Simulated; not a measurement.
The numbers below are computed, except where a source is named.
Ionisation ladder of mendelevium, from Md XLV to Md LXVI. Each ion is in the ground configuration listed by NIST, and IE = E(next ion) - E(this ion). Code: a radial shooting solver on a logarithmic mesh with Libxc functionals. Model: Dirac Kohn-Sham, exchange-only PBE, spin-unpolarised, spherical densities, finite nucleus; open shells fill j = l - 1/2 first; Fermi nuclear charge, rms radius 5.89 fm (estimated from 0.836 A^(1/3) + 0.57 fm).

\begin{tabular}{lrrrrrrrrr}
species & configuration & E (hartree) & IE, Delta-SCF (eV) & -e(HOMO) (eV) & HOMO & <r> HOMO (bohr) & IE, NIST (eV) & kind & error (eV) \\ \hline
Md XLV & [Kr] 4d10 4f11 & -34685.1321 & 2222.7 & 2183.3 & 4f7/2 & 0.281 & 2110 & theory & +112.7 \\
Md XLVI & [Kr] 4d10 4f10 & -34603.4494 & 2302.3 & 2262.3 & 4f7/2 & 0.278 & 2200 & theory & +102.3 \\
Md XLVII & [Kr] 4d10 4f9 & -34518.8426 & 2382.9 & 2342.4 & 4f7/2 & 0.276 & 2290 & theory & +92.9 \\
Md XLVIII & [Kr] 4d10 4f8 & -34431.2742 & 2464.5 & 2423.5 & 4f7/2 & 0.274 & 2390 & theory & +74.5 \\
Md XLIX & [Kr] 4d10 4f7 & -34340.7067 & 2547.1 & 2505.6 & 4f7/2 & 0.271 & 2480 & theory & +67.1 \\
Md L & [Kr] 4d10 4f6 & -34247.1032 & 2656.6 & 2614.2 & 4f5/2 & 0.265 & 2580 & theory & +76.6 \\
Md LI & [Kr] 4d10 4f5 & -34149.4733 & 2742.3 & 2699.3 & 4f5/2 & 0.263 & 2680 & theory & +62.3 \\
Md LII & [Kr] 4d10 4f4 & -34048.6956 & 2829.0 & 2785.5 & 4f5/2 & 0.261 & 2760 & theory & +69.0 \\
Md LIII & [Kr] 4d10 4f3 & -33944.7329 & 2916.6 & 2872.6 & 4f5/2 & 0.259 & 2860 & theory & +56.6 \\
Md LIV & [Kr] 4d10 4f2 & -33837.5484 & 3005.3 & 2960.8 & 4f5/2 & 0.257 & 2950 & theory & +55.3 \\
Md LV & [Kr] 4d10 4f1 & -33727.1056 & 3094.9 & 3050.0 & 4f5/2 & 0.255 & 3050 & theory & +44.9 \\
Md LVI & [Kr] 4d10 & -33613.3685 & 3514.1 & 3473.3 & 4d5/2 & 0.281 & 3513 & theory & +1.1 \\
Md LVII & [Kr] 4d9 & -33484.2282 & 3596.1 & 3555.0 & 4d5/2 & 0.280 & 3592 & theory & +4.1 \\
Md LVIII & [Kr] 4d8 & -33352.0730 & 3678.7 & 3637.3 & 4d5/2 & 0.278 & 3675 & theory & +3.7 \\
Md LIX & [Kr] 4d7 & -33216.8823 & 3761.9 & 3720.2 & 4d5/2 & 0.277 & 3762 & theory & -0.1 \\
Md LX & [Kr] 4d6 & -33078.6356 & 3845.6 & 3803.6 & 4d5/2 & 0.275 & 3845 & theory & +0.6 \\
Md LXI & [Kr] 4d5 & -32937.3129 & 3929.8 & 3887.6 & 4d5/2 & 0.274 & 3926 & theory & +3.8 \\
Md LXII & [Kr] 4d4 & -32792.8943 & 4112.9 & 4069.3 & 4d3/2 & 0.265 & 4109 & theory & +3.9 \\
Md LXIII & [Kr] 4d3 & -32641.7469 & 4200.6 & 4156.7 & 4d3/2 & 0.264 & 4194 & theory & +6.6 \\
Md LXIV & [Kr] 4d2 & -32487.3783 & 4288.8 & 4244.6 & 4d3/2 & 0.262 & 4286 & theory & +2.8 \\
Md LXV & [Kr] 4d1 & -32329.7695 & 4377.4 & 4333.0 & 4d3/2 & 0.261 & 4371 & theory & +6.4 \\
Md LXVI & [Kr] & -32168.9016 & 4724.4 & 4682.1 & 4p3/2 & 0.274 & 4720 & theory & +4.4 \\
\end{tabular}

Reference values: NIST Atomic Spectra Database (exp. = measured, semi-emp. = semi-empirical, theory = theoretical value adopted there). The ionisation energy per charge of the ion left behind rises most, in proportion, at Md LVI ([Kr] 4d10), from 56.272 to 62.752 eV. Spin polarisation and multiplet splitting are left out, so open shells lie too high by an amount that depends on their filling.

Beside tabulated values, note that spin-unpolarised runs miss the spin-polarisation part of the exchange energy of open shells.

Timing: 23 timed runs behind this took 0.12 to 0.16 s of wall time each (median 0.14 s), on one thread (processor not recorded).
